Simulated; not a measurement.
Reactions of `[SiH3][GeH2][GaH2]`.

Isolated molecules relaxed with PBE0-D4/def2-TZVP; ΔE leaves out vibrations. CCSD(T)/CBS adds triple-zeta CCSD(T) − MP2 to the extrapolated MP2 energy (def2 sets, frozen cores). This one scheme is used for every species. def2 core potentials past Kr. For Cd, Ga, Ge outer-core shells are correlated without core-valence functions, which leaves a few kJ/mol of doubt a bond. Scalar relativity is left out up to krypton. One conformer a species, not always the lowest.

(1) Order these by ΔE at CCSD(T)/CBS, lowest first. (Best estimate.)
A. `[SiH3][GeH2][GaH2]` + `C#CO` → `C#C[O][GeH2][SiH3]` + `[GaH3]`
B. `[SiH3][GeH2][GaH2]` + H₂S → `[SH][GaH2]` + `[SiH3][GeH3]`
C. `[SiH3][GeH2][GaH2]` + `[OH][Cd][OH]` → `[OH][Cd][O][SiH3]` + `[GaH2][GeH3]`
D. `[SiH3][GeH2][GaH2]` → `[GaH2][GeH3]` + `[SiH2]`
E. `[SiH3][GeH2][GaH2]` + H₂ → `[SiH3][GeH3]` + `[GaH3]`

Largest T1 diagnostic: 0.017, for `[OH][Cd][OH]`.

## Answers

(1) C (-78.3 kJ/mol), B (-59.4 kJ/mol), A (+12.4 kJ/mol), E (+31.3 kJ/mol), D (+263.4 kJ/mol).

Wall times of runs on species here: PBE0-D4/def2-TZVP vibrational analysis (12 runs), 0.15 s to 4 min each. They ran on 2 to 4 threads of various AMD EPYC and Arm Neoverse processors (where recorded), plus one NVIDIA H100 GPU for one of the runs. Some shared hosts and GPUs; development build.
